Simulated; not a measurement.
Reactions of BrCl2FSn, SMILES `[F][Sn]([Cl])([Cl])[Br]`.

Gas-phase electronic energies from the program, PBE0-D4/def2-TZVP geometries. CCSD(T)/CBS is the MP2 limit (def2-TZVPP, def2-QZVPP) plus CCSD(T) − MP2 in def2-TZVPP, frozen cores. This one scheme is used for every species. Functionals use def2-TZVPP. def2 core potentials past Kr. For Br, Ge, In, Sn outer-core shells are correlated without core-valence functions, which leaves a few kJ/mol of doubt a bond. Scalar relativity is left out up to krypton. One conformer a species, not always the lowest. Close contacts that the SMILES don't draw, and that count in the energies: Br···In 3.07 Å in `[CH3][InH][CH2]Br`.

```tsv
reaction	ωB97M-V (kJ/mol)	CCSD(T)/CBS(def2) (kJ/mol)
`[F][Sn]([Cl])([Cl])[Br]` + `[CH3][InH][CH2][SiH3]` → `[F][Sn]([SiH3])([Cl])[Cl]` + `[CH3][InH][CH2]Br`	106	106
`[F][Sn]([Cl])([Cl])[Br]` + H–F → `[F][Sn]([F])([Cl])[Br]` + HCl	35	40
`[F][Sn]([Cl])([Cl])[Br]` + `FC(F)[SiH3]` → `[F][SnH]([Cl])[Br]` + `FC(F)([SiH3])Cl`	117	125
`[F][Sn]([Cl])([Cl])[Br]` → Cl₂ + `[F][Sn][Br]`	282	291
`[F][Sn]([Cl])([Cl])[Br]` → `ClBr` + `[F][Sn][Cl]`	253	264
`[F][Sn]([Cl])([Cl])[Br]` + HCl → `[Cl][Sn]([Cl])([Cl])[Br]` + H–F	-34	-39
`[F][Sn]([Cl])([Cl])[Br]` + `[OH][GeH2][Br]` → `[OH][Sn]([Cl])([Cl])[Br]` + `[F][GeH2][Br]`	-2	-2
`[F][Sn]([Cl])([Cl])[Br]` + H₂ → `[F][SnH]([Cl])[Br]` + HCl	54	59
`[F][Sn]([Cl])([Cl])[Br]` → `[Cl][Sn][Cl]` + `FBr`	333	351
`[F][Sn]([Cl])([Cl])[Br]` + `C[SiH](F)[GeH3]` → `[F][Sn]([F])([Cl])[Br]` + `C[SiH](Cl)[GeH3]`	67	68
```

Largest T1 diagnostic: 0.016, for `[F][Sn][Cl]`.

Wall times of runs on species here (2 to 13 atoms): CCSD(T)/def2-QZVPP single point (6 runs), 0.15 to 12 s each on 2 threads, plus one NVIDIA H100 GPU for 2 of the runs; CCSD(T)/def2-TZVPP single point (23 runs), 0.1 s to 5.3 min each on 2 to 4 threads. They ran on various AMD EPYC, Arm Neoverse and Intel Xeon processors (where recorded). Some hosts and some GPUs were shared, so the times are rough. The program was a development build.
